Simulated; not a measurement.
One change: `[CH3][Hf]12345678([F])([C@H]9[C@@H]1[C@@H]2[C@@H]3[C@H]94)[C@H]1[C@@H]5[C@@H]6[C@@H]7[C@H]18` becomes `[CH3][Zr]12345678([F])([C@H]9[C@@H]1[C@@H]2[C@@H]3[C@H]94)[C@H]1[C@@H]5[C@@H]6[C@@H]7[C@H]18`.

PBE0-D4/def2-TZVP geometries, multiplicity 1.

Elements past krypton have def2 core potentials.

```csv
property,`[CH3][Hf]12345678([F])([C@H]9[C@@H]1[C@@H]2[C@@H]3[C@H]94)[C@H]1[C@@H]5[C@@H]6[C@@H]7[C@H]18`
LUMO energy (ωB97M-V/def2-TZVPP) / eV,1.32
HOMO–LUMO gap (ωB97M-V/def2-TZVPP) / eV,10.24
HOMO energy (PBE/def2-TZVPP) / eV,-5.87
HOMO energy (ωB97M-V/def2-TZVPP) / eV,-8.93
HOMO–LUMO gap (B3LYP/def2-TZVPP) / eV,5.78
HOMO–LUMO gap (PBE0/def2-TZVPP) / eV,6.21
```

(1) What does the change do to each property? (Best estimate.)

Answers

(1) The program gave:
```json
{"property": "LUMO energy (ωB97M-V/def2-TZVPP) / eV", "`[CH3][Zr]12345678([F])([C@H]9[C@@H]1[C@@H]2[C@@H]3[C@H]94)[C@H]1[C@@H]5[C@@H]6[C@@H]7[C@H]18`": "1.09", "shift": "-0.23"}
{"property": "HOMO–LUMO gap (ωB97M-V/def2-TZVPP) / eV", "`[CH3][Zr]12345678([F])([C@H]9[C@@H]1[C@@H]2[C@@H]3[C@H]94)[C@H]1[C@@H]5[C@@H]6[C@@H]7[C@H]18`": "10.04", "shift": "-0.20"}
{"property": "HOMO energy (PBE/def2-TZVPP) / eV", "`[CH3][Zr]12345678([F])([C@H]9[C@@H]1[C@@H]2[C@@H]3[C@H]94)[C@H]1[C@@H]5[C@@H]6[C@@H]7[C@H]18`": "-5.82", "shift": "0.05"}
{"property": "HOMO energy (ωB97M-V/def2-TZVPP) / eV", "`[CH3][Zr]12345678([F])([C@H]9[C@@H]1[C@@H]2[C@@H]3[C@H]94)[C@H]1[C@@H]5[C@@H]6[C@@H]7[C@H]18`": "-8.95", "shift": "-0.02"}
{"property": "HOMO–LUMO gap (B3LYP/def2-TZVPP) / eV", "`[CH3][Zr]12345678([F])([C@H]9[C@@H]1[C@@H]2[C@@H]3[C@H]94)[C@H]1[C@@H]5[C@@H]6[C@@H]7[C@H]18`": "5.55", "shift": "-0.23"}
{"property": "HOMO–LUMO gap (PBE0/def2-TZVPP) / eV", "`[CH3][Zr]12345678([F])([C@H]9[C@@H]1[C@@H]2[C@@H]3[C@H]94)[C@H]1[C@@H]5[C@@H]6[C@@H]7[C@H]18`": "5.98", "shift": "-0.23"}
```

B3LYP here is the variant with VWN-RPA as its local correlation; programs differ in this.

Positive LUMOs are unbound, so they and the gaps depend on the basis.

Wall times of runs on species here (26 atoms): B97M-V/def2-TZVPP single point (2 runs), 4.8 to 13 s each; PBE0-D4/def2-TZVPP single point (2 runs), 6 to 12 s each; wB97M-V/def2-TZVPP single point (2 runs), 11 to 12 s each; PBE0-D4/def2-TZVP relaxation (2 runs), 69 to 70 s each. They ran on one NVIDIA H100 GPU, with 11 threads of AMD EPYC 7R13. The hosts were shared, and the program was a development build.
